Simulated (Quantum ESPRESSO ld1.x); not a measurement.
The numbers below are computed, except where a source is named.
Md25+, 76 electrons, occupied as [Xe] 4f14 5d8. Code: ld1.x of Quantum ESPRESSO 7.5. Model: Dirac Kohn-Sham, relativistic LDA (MacDonald-Vosko exchange, VWN5 correlation), spin-unpolarised, spherical densities, point nucleus; open shells fill j = l - 1/2 first.

Spin-orbit splittings of the eigenvalues, e(l+1/2) - e(l-1/2), with zeta = 2 splitting/(2l+1) and mean radii in bohr:

| shell | occ. | splitting (eV) | zeta (eV) | <r> j=l-1/2 | <r> j=l+1/2 |
|---|---|---|---|---|---|
| 2p | 6 | 6062 | 4041 | 0.03899 | 0.05048 |
| 3p | 6 | 1435 | 956.3 | 0.1193 | 0.1398 |
| 3d | 10 | 274.9 | 109.9 | 0.1197 | 0.1256 |
| 4p | 6 | 395.2 | 263.5 | 0.2712 | 0.3097 |
| 4d | 10 | 70.44 | 28.18 | 0.3023 | 0.3131 |
| 4f | 14 | 20.01 | 5.718 | 0.2936 | 0.2987 |
| 5p | 6 | 115.1 | 76.71 | 0.5529 | 0.6186 |
| 5d | 8 | 19.40 | 7.759 | 0.6480 | 0.6658 |
| 6p | 0 | 44.37 | 29.58 | 0.9843 | 1.072 |

Cost: the run behind this took 0.88 s of wall time on one thread of Intel Xeon at 2.6 GHz. The host was shared with other jobs, which can slow a run.
